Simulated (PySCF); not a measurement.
These 2 structures share the formula C5H9ClSi2. Method used: PySCF 2.14.0, PBE0-D3(BJ)/def2-SVP geometry optimisation, gas phase. One conformer each; no zero-point energy, no entropy. No frequencies were run at this level. Point groups hold within 0.08 Å.

Question: Rank from lowest to highest electronic energy at this level (kcal/mol).
A. `[CH3:1][C:2]#[C:3][SiH2:4]/[C:5]([Cl:6])=[CH:7]\[SiH3:8]` with C3–Si4–C5–Cl6 179°
B. `[Cl:1][CH2:2][SiH:3]1[CH:4]=[CH:5][SiH2:6][CH:7]=[CH:8]1` with Cl1–C2–Si3–C4 60°, C2–Si3–C4–C5 -102°, C4–C5–Si6–C7 -12°, C5–Si6–C7–C8 12°, C2–Si3–C8–C7 102°

Answer: B (0.0), A (35.8).

As drawn, the higher has a C≡C bond, which the lower lacks.

```tsv
SMILES	E (Eh)	E rel (kcal/mol)	dipole (D)	point group	A, B, C (MHz)
ClC[SiH]1C=C[SiH2]C=C1	-1234.02252	0.0	1.50	Cs	1617, 922.7, 870.0
CC#C[SiH2]/C(Cl)=C\[SiH3]	-1233.96547	35.8	2.77	–	1737, 665.7, 488.4
```

Q: How do the relative energies change in single points at B97-2/pcSseg-1 (no added dispersion term) on the same geometries?

A: 
| SMILES | PBE0-D3(BJ)/def2-SVP (kcal/mol) | B97-2/pcSseg-1 (kcal/mol) | shift |
| --- | --- | --- | --- |
| ClC[SiH]1C=C[SiH2]C=C1 | 0.0 | 0.0 | 0.0 |
| CC#C[SiH2]/C(Cl)=C\[SiH3] | 35.8 | 30.4 | -5.4 |

Each column counts from its own lowest isomer. The order is unchanged; the largest shift is 5.4 kcal/mol.

Wall times with 17 atoms in the input: B97-2/pcSseg-1 NMR shielding (2 runs), 29 to 53 s each; PBE0-D3(BJ)/def2-SVP geometry optimisation (2 runs), 2.5 to 5.1 min each. They ran on one thread of Arm Neoverse N1 or Arm Neoverse V2. This isn't a like-for-like benchmark. The hosts were shared with other jobs.
